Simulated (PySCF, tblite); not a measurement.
Isomers of C8H14N2. Calculated harmonic vibrations of the isolated species, GFN2-xTB (tblite), most abundant isotopes, no scaling. Against measured fundamentals such values can be off by several per cent, at times by over 20. One conformer each.

Electronic energies: PBE0/pcSseg-1 single points on the GFN2-xTB geometries (PySCF, gas phase).

```json
{"SMILES": "C#CCN(CCC)/N=C/C", "electronic energy, lowest = 0 (kcal/mol)": "77.6"}
{"SMILES": "CC(C)(C)/N=C/C#CCN", "electronic energy, lowest = 0 (kcal/mol)": "56.7"}
{"SMILES": "C=CC(C=C)=NNCCC", "electronic energy, lowest = 0 (kcal/mol)": "54.1"}
{"SMILES": "C=C/C(C)=N\\N=C(/C)CC", "electronic energy, lowest = 0 (kcal/mol)": "42.1"}
{"SMILES": "CC[C@H](C)n1nccc1C", "electronic energy, lowest = 0 (kcal/mol)": "0.0"}
```

Q: How do GFN2-xTB zero-point energies change the relative energies?

A: 
| SMILES | ZPE (kcal/mol) | of it from modes above 1550 cm⁻¹ | electronic (kcal/mol) | with ZPE, lowest = 0 (kcal/mol) | lowest mode (cm⁻¹) | rings |
| --- | --- | --- | --- | --- | --- | --- |
| CC[C@H](C)n1nccc1C | 130.7 | 63.1 | 0.0 | 0.0 | 28 | 1 |
| C=C/C(C)=N\N=C(/C)CC | 127.5 | 68.0 | 42.1 | 39.0 | 43 | 0 |
| C=CC(C=C)=NNCCC | 127.7 | 68.3 | 54.1 | 51.1 | 34 | 0 |
| CC(C)(C)/N=C/C#CCN | 127.5 | 69.1 | 56.7 | 53.6 | 13 | 0 |
| C#CCN(CCC)/N=C/C | 127.5 | 66.0 | 77.6 | 74.4 | 49 | 0 |

The zero-point energies span 3.2 kcal/mol, from `C#CCN(CCC)/N=C/C` to `CC[C@H](C)n1nccc1C`. The order is unchanged.

Q: And how do the electronic energies of GFN2-xTB itself compare?

A: `CC[C@H](C)n1nccc1C` 0.0; `C=C/C(C)=N\N=C(/C)CC` 44.4; `C=CC(C=C)=NNCCC` 65.2; `CC(C)(C)/N=C/C#CCN` 65.3; `C#CCN(CCC)/N=C/C` 69.1 kcal/mol, lowest = 0. Against the energies above, taken from the same isomer `CC[C@H](C)n1nccc1C`, the largest difference is 11.1 kcal/mol.

Q: What do entropy and thermal enthalpy add at 298.15 K and 1 bar (rigid rotor, harmonic oscillator, one conformer each)?

A: 
| SMILES | point group | symmetry number | S (cal/(mol K)) | H − H(0) (kcal/mol) | ZPE + H − H(0) − TS (kcal/mol) |
| --- | --- | --- | --- | --- | --- |
| CC[C@H](C)n1nccc1C | C1 | 1 | 103.1 | 7.51 | 107.5 |
| C=C/C(C)=N\N=C(/C)CC | C1 | 1 | 111.8 | 8.57 | 102.8 |
| C=CC(C=C)=NNCCC | C1 | 1 | 110.1 | 8.27 | 103.1 |
| C#CCN(CCC)/N=C/C | C1 | 1 | 110.1 | 8.46 | 103.1 |

Not tabulated: `CC(C)(C)/N=C/C#CCN` (lowest mode only 13 cm⁻¹).

Wall times with 24 atoms in the input, where recorded: PBE0/pcSseg-1 NMR shielding in PySCF (5 runs), 41 s to 2.9 min each. They ran on one thread of Arm Neoverse V1 (where recorded). The times give a sense of scale. Some hosts were shared, so the times are rough.
